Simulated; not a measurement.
```yaml
crystal:
  periodic: [false, false, false]
  atoms:
    - {symbol: O, position_ang: [2.452705, -1.892606, 0.372340]}
    - {symbol: S, position_ang: [1.385299, -1.209788, -0.359803]}
    - {symbol: O, position_ang: [1.543032, -0.947795, -1.793823]}
    - {symbol: N, position_ang: [-0.032205, -1.826891, 0.117423]}
    - {symbol: S, position_ang: [-1.409490, -1.163943, -0.413103]}
    - {symbol: O, position_ang: [-2.525852, -1.810938, 0.277372]}
    - {symbol: O, position_ang: [-1.503757, -0.897783, -1.851925]}
    - {symbol: C, position_ang: [-1.299477, 0.548130, 0.358314]}
    - {symbol: F, position_ang: [-2.317710, 1.312561, -0.093161]}
    - {symbol: F, position_ang: [-1.416213, 0.435546, 1.696741]}
    - {symbol: C, position_ang: [0.020128, 1.281311, 0.045577]}
    - {symbol: F, position_ang: [0.050130, 1.592275, -1.261683]}
    - {symbol: F, position_ang: [0.025796, 2.448527, 0.752260]}
    - {symbol: C, position_ang: [1.302149, 0.505493, 0.407873]}
    - {symbol: F, position_ang: [2.361318, 1.235849, -0.004099]}
    - {symbol: F, position_ang: [1.364137, 0.390051, 1.749707]}
basis:
  gaussian: {orbitals: def2-TZVPD}
total_charge: -1
magnetization: {spin_polarized: true, initial_magnetization: 2}
hamiltonian: {xc: pbe0, dispersion: d4}
scf: {omitted_lower_state_checks: [starts]}
output: {orbitals: {seedname: orbitals}}
```

```sh
$ dft run in.yaml --threads 6 --pin off --events-out ev --progress --plain --max-ram 7833MiB
```

Q: Does this run fit into the memory that it is given?

A: No. It has 640 basis functions, and the program plans for 16 GiB where 8 GiB are given.

Run time: the PBE0-D4/def2-TZVPD single point behind this (16 atoms in its input) lasted 1.6 s of wall time on 6 threads of Intel Xeon 6975P-C. The host was shared, so the time is rough. The program was a development build.
